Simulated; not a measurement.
Reaction (formal exchange of groups at the Se–Si bond): `[SiH3]N[SiH2][SeH]` + `C=C(F)Cl` → `C=C(Cl)[SeH]` + `F[SiH2]N[SiH3]`

Computed with an electronic-structure code on PBE0-D4/def2-TZVP structures; ΔE is electronic, products minus reactants. CCSD(T)/CBS is the MP2 limit (def2-TZVPP, def2-QZVPP) plus CCSD(T) − MP2 in def2-TZVPP, frozen cores. This one scheme is used for every species. Functionals use def2-TZVPP. B3LYP here is the variant with VWN-RPA as its local correlation; programs differ in this. For Se outer-core shells are correlated without core-valence functions, which leaves a few kJ/mol of doubt a bond. Scalar relativity is left out up to krypton. One conformer a species, not always the lowest.

| level | ΔE (kcal/mol) | difference from CCSD(T)/CBS |
| --- | --- | --- |
| PBE-D4 | -22.5 | 6.0 |
| ωB97X-V | -25.1 | 3.4 |
| B2PLYP | -28.1 | 0.4 |
| r2SCAN | -24.5 | 4.0 |
| PBE0 | -23.4 | 5.1 |
| B3LYP | -26.3 | 2.2 |
| MP2/def2-TZVPP | -30.7 | -2.2 |
| SCS-MP2/def2-QZVPP | -31.0 | -2.5 |
| MP2/CBS(def2) | -30.9 | -2.4 |
| CCSD/CBS(def2) | -28.6 | -0.1 |
| CCSD(T)/CBS | -28.5 | 0 |

Largest T1 diagnostic among the species: 0.011.

In def2-TZVPP, CCSD(T) changes the Hartree–Fock value by −0.9 kcal/mol (the triples alone add +0.0 kcal/mol) and MP2 changes it by −3.3 kcal/mol.

CCSD(T)/CBS has its own doubt, a few kJ/mol and more with outer-core shells, so smaller differences from it don't rank the levels.

Wall times of runs on species here (6 to 11 atoms): PBE-D4/def2-TZVPP single point (4 runs), 2.6 to 3.4 s each on 2 to 4 threads; PBE0-D4/def2-TZVP vibrational analysis (3 runs), 46 s to 2.5 min each on 2 threads, plus one NVIDIA H100 GPU for one of the runs. They ran on various AMD EPYC and Arm Neoverse processors (where recorded). Some hosts and some GPUs were shared, and the program was a development build.
